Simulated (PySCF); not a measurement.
# MAt for M along the halogens

PBE0 with triple-zeta basis sets in PySCF, for the lowest determinant that a PBE0 search found; no spin–orbit coupling. De refers to high-spin ground-configuration atoms. A positive dipole means M(−)At(+).

```tsv
M	basis	state (unpaired electrons)	Re (Å)	ωe (cm⁻¹)	De (eV)	μ (D)
F	def2-TZVPP	singlet (closed shell)	1.999	592	2.80	2.56
Cl	def2-TZVPP	singlet (closed shell)	2.407	368	2.34	1.82
Br	x2c-TZVPPall	singlet (closed shell)	2.552	249	2.14	1.31
I	def2-TZVPP	singlet (closed shell)	2.746	195	1.94	0.67
At	def2-TZVPP	singlet (closed shell)	2.834	163	1.85	n/a
```

The shortest bond is that of AtF (1.999 Å), the longest that of At2 (2.834 Å).

The rows differ in basis set, which adds steps of its own.

Down a group the atoms grow and get heavier, so bonds lengthen and wavenumbers fall; this series shows no clear exception.

These are scalar-relativistic numbers at best; spin–orbit coupling would shift them, the dissociation energy most.
